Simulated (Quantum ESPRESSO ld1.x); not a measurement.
Results of a calculation; reference values are marked as such.
Question: These are the eigenvalues of the occupied orbitals of an atom or ion with whole-number occupations (eV). Code: ld1.x of Quantum ESPRESSO 7.5. Model: Dirac Kohn-Sham, PBEsol, spin-unpolarised, spherical densities, point nucleus.

1s1/2: -146623
2s1/2: -28748.3
2p1/2: -27796.9
2p3/2: -21630.5
3s1/2: -7780.08
3p1/2: -7351.55
3p3/2: -5895.52
3d3/2: -5250.40
3d5/2: -4973.52
4s1/2: -2390.49
4p1/2: -2193.17
4p3/2: -1794.31
4d3/2: -1491.31
4d5/2: -1420.92
4f5/2: -1022.43
4f7/2: -1002.64
5s1/2: -861.491
5p1/2: -778.642
5p3/2: -668.439
5d3/2: -546.277
5d5/2: -528.622
6s1/2: -407.840
5f5/2: -383.402

Which element is it, and in what charge state? The configuration may be excited. Open shells, if any, fill j = l - 1/2 first.

Answer: Z = 101, mendelevium, charge +19: Md19+ in [Hg] 5f2. The list shows which subshells hold electrons but not how many an open one holds; the 1s level, -5388.3 hartree, gives Z - s = 103.8 by -(Z - s)^2/2, which with screening and relativity narrows Z to a few neighbours, and the depths of the outer levels then fix element, charge and occupations together.

Timing: the calculation behind this took 2 s (wall time) on one thread (processor not recorded).
